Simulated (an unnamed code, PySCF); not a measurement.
Dimer: H2O (SMILES O) (first 3 atoms) with C3H6O (SMILES CC(C)=O); geometry from B3LYP-D3(BJ)/def2-TZVP, rigid monomers moved along the line of their centres of mass till H2···O7 is 1.72 Å.
(charge 0, multiplicity 1):
```xyz
13

O     -0.717     0.585     0.451
H     -0.625    -0.067     1.168
H     -0.588     0.095    -0.366
C      0.271     1.308     3.362
C      0.110    -0.182     3.531
C      0.467    -0.759     4.877
O     -0.294    -0.895     2.633
H      1.216     1.645     3.793
H      0.203     1.591     2.314
H     -0.527     1.808     3.919
H      0.164    -1.801     4.936
H      1.549    -0.687     5.023
H      0.001    -0.182     5.680
```

Monomers are frozen at their geometry in the pair; levels with a basis set take the counterpoise correction.

Cores are frozen in the correlated methods.

Run with the unnamed code; PySCF for the dispersion terms.

Question: Estimate the interaction energy that B3LYP/def2-TZVPPD returns for this input.

Answer: -20 kJ/mol
